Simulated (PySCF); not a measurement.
Input for PySCF:
```python
from pyscf import gto, scf, cc

mol = gto.Mole()
mol.atom = '''
    O    -1.82573338   -0.64971205    0.89879988
    C    -0.77375909   -0.31313800    0.37082882
    C     0.47307306   -0.99544363    0.42351030
    C     1.51669687   -0.29946568   -0.34396356
    C     0.93352357    1.09690470   -0.61562325
    C    -0.58130129    0.92105097   -0.50503971
    H     0.62167536   -1.93475276    0.92596102
    H     2.47468566   -0.27317861    0.18213016
    H     1.70193143   -0.83356765   -1.28581745
    H     1.28222283    1.78856572    0.15238514
    H     1.23813668    1.48806895   -1.58492652
    H    -1.03318178    0.71800635   -1.47861491
    H    -1.08900190    1.78510426   -0.07979190
'''
mol.basis = 'sto-3g'
mol.spin = 1
mol.verbose = 4
mol.build()

mf = scf.UHF(mol)
mf.kernel()

mycc = cc.CCSD(mf)
mycc.kernel()
et = mycc.ccsd_t()
print('E(CCSD(T)) = %.10f' % (mycc.e_tot + et))
```

### Question
What does this run give for the nuclear repulsion energy, MP2 correlation energy, SCF-reference Mulliken (on the basis functions themselves) charges in atom order, coupled-cluster correlation energy (without the perturbative part)?

### Answer

| Property | Result |
|---|---|
| nuclear repulsion energy | 226.7224 Eh |
| MP2 correlation energy | -0.2618 Eh |
| SCF-reference Mulliken (on the basis functions themselves) charges in atom order | O1 -0.18, C2 0.15, C3 -0.05, C4 -0.12, C5 -0.10, C6 -0.13, H7 0.07, H8 0.06, H9 0.06, H10 0.06, H11 0.06, H12 0.06, H13 0.06 |
| coupled-cluster correlation energy (without the perturbative part) | -0.3561 Eh |

These values belong to the state on which the SCF converged, which isn't shown to be the lowest.
